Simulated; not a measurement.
Species: Zn+. Configuration: [Ar] 3d10 4s1.

All-electron calculation, Dirac Kohn-Sham, LDA (Slater exchange, VWN5 correlation), spin-unpolarised, spherical densities, point nucleus. Program: a radial shooting solver on a logarithmic mesh with Libxc functionals.

Energy parts (hartree):
| part | energy |
|---|---|
| total | -1793.02353 |
| kinetic | 1825.59849 |
| electron-nucleus | -4318.41055 |
| Hartree | 768.40236 |
| exchange-correlation | -68.61383 |

Orbitals (lengths in bohr, moments of r in powers of bohr; r(max) is where P^2 peaks):
orbital  occ.  eigenvalue (hartree)   r(max)
1s1/2       2             -349.6492  0.03296
2s1/2       2             -42.82577   0.1897
2p1/2       2             -37.80319   0.1502
2p3/2       4             -36.92775   0.1530
3s1/2       2              -5.08419   0.5888
3p1/2       2              -3.49407   0.5867
3p3/2       4              -3.38111   0.5951
3d3/2       4              -0.74757   0.5622
3d5/2       6              -0.73431   0.5652
4s1/2       1              -0.52702    1.977
4p1/2       0              -0.29700    2.489
4p3/2       0              -0.29211    2.525
5s1/2       0              -0.12844    5.771

The highest occupied level is 4s1/2 at -14.341 eV. The density falls to 0.001 e/bohr^3 at r = 3.62 bohr. Summed over all electrons, <r^2> = 22.41 bohr^2, which gives a Langevin (diamagnetic) susceptibility term of -17.7 x 10^-6 cm^3/mol.

The run behind this needed 0.13 s of wall time on one thread (processor not recorded).
